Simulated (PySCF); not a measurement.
Species: C6H9FS (charge +1 and doublet state).
Structure used (GFN2-xTB), in Å, numbered top down from 1:
```xyz
17
C6H9FS angstrom
F      1.7482    0.7220    1.1548
C      2.0954    0.4295   -0.1077
C      1.2618   -0.1593   -0.9564
C     -0.1392   -0.6321   -0.6799
C     -1.1704    0.5071   -0.5824
C     -1.1541    1.0629    0.8324
S     -0.6807   -0.2578    1.9556
C     -0.2474   -1.4047    0.6414
H      3.1073    0.7297   -0.3318
H      1.6374   -0.3340   -1.9521
H     -0.4224   -1.2973   -1.4984
H     -2.1596    0.1017   -0.8025
H     -0.9612    1.2921   -1.3086
H     -2.1205    1.4622    1.1453
H     -0.4206    1.8626    0.9715
H      0.6691   -1.9275    0.9197
H     -1.0502   -2.1451    0.5891
```

The hyperfine couplings belong to this conformer and change with its torsions.

As a line formula: `F/C=C\[C@@H]1CC[S+]C1` [radical] (charge +1).

The calculation used UKS B3LYP, pcH-1 on C F H S, non-relativistic, mean-field spin-orbit, GIAO in PySCF. The structure is a single GFN2-xTB conformer in the gas phase; no vibrational or solvent corrections. A GFN2-xTB geometry isn't a minimum of the functional, and hyperfine couplings can be far from their values at a DFT geometry, by a factor of two or more for some ions and for spin on atoms past the first row. Stability of the SCF solution: not tested.

Q: Predict the first-order ENDOR lines of F1, H17, H15, H14, H16, H12, H10, H11, H13 and H9 under fast tumbling at B = 347.0 mT (X band).

A: For S = 1/2 in fast tumbling each set of equivalent nuclei gives two lines, ν± = |νn ± a/2| to first order, with νn = g_N μN B/h and μN/h = 7.62259 MHz/T.

```json
{"nuclei": "F1", "isotope": "19F", "g_N": "5.2577", "νn (MHz)": "13.91", "a_iso (MHz)": "120.96", "lower line (MHz)": "46.57", "upper line (MHz)": "74.39"}
{"nuclei": "H17", "isotope": "1H", "g_N": "5.5857", "νn (MHz)": "14.77", "a_iso (MHz)": "122.60", "lower line (MHz)": "46.53", "upper line (MHz)": "76.08"}
{"nuclei": "H15", "isotope": "1H", "g_N": "5.5857", "νn (MHz)": "14.77", "a_iso (MHz)": "109.29", "lower line (MHz)": "39.87", "upper line (MHz)": "69.42"}
{"nuclei": "H14", "isotope": "1H", "g_N": "5.5857", "νn (MHz)": "14.77", "a_iso (MHz)": "73.44", "lower line (MHz)": "21.95", "upper line (MHz)": "51.49"}
{"nuclei": "H16", "isotope": "1H", "g_N": "5.5857", "νn (MHz)": "14.77", "a_iso (MHz)": "49.79", "lower line (MHz)": "10.12", "upper line (MHz)": "39.67"}
{"nuclei": "H12", "isotope": "1H", "g_N": "5.5857", "νn (MHz)": "14.77", "a_iso (MHz)": "8.92", "lower line (MHz)": "10.32", "upper line (MHz)": "19.23"}
{"nuclei": "H10", "isotope": "1H", "g_N": "5.5857", "νn (MHz)": "14.77", "a_iso (MHz)": "-2.86", "lower line (MHz)": "13.34", "upper line (MHz)": "16.21"}
{"nuclei": "H11", "isotope": "1H", "g_N": "5.5857", "νn (MHz)": "14.77", "a_iso (MHz)": "-2.71", "lower line (MHz)": "13.42", "upper line (MHz)": "16.13"}
{"nuclei": "H13", "isotope": "1H", "g_N": "5.5857", "νn (MHz)": "14.77", "a_iso (MHz)": "-2.41", "lower line (MHz)": "13.57", "upper line (MHz)": "15.98"}
{"nuclei": "H9", "isotope": "1H", "g_N": "5.5857", "νn (MHz)": "14.77", "a_iso (MHz)": "-0.80", "lower line (MHz)": "14.38", "upper line (MHz)": "15.17"}
```

Q: Which pairs are centred on the nuclear Larmor frequency, and which on half the coupling?

A: Centred on νn, since |a| < 2νn: H12, H10, H11, H13 and H9. Centred on |a|/2 and split by 2νn: F1, H17, H15, H14 and H16.

Q: At what field would the lower line of H12 fall to zero frequency?

A: Where νn = |a|/2, that is B = 4.46 MHz/(5.5857 × 7.62259 MHz/T) = 105 mT, as far as first order holds there.

Timing: the PySCF run behind this (17 atoms in its input) took 1.8 min of wall time on one thread of Arm Neoverse V1, with a peak memory of 0.97 GiB. The host was shared, so the time is rough.
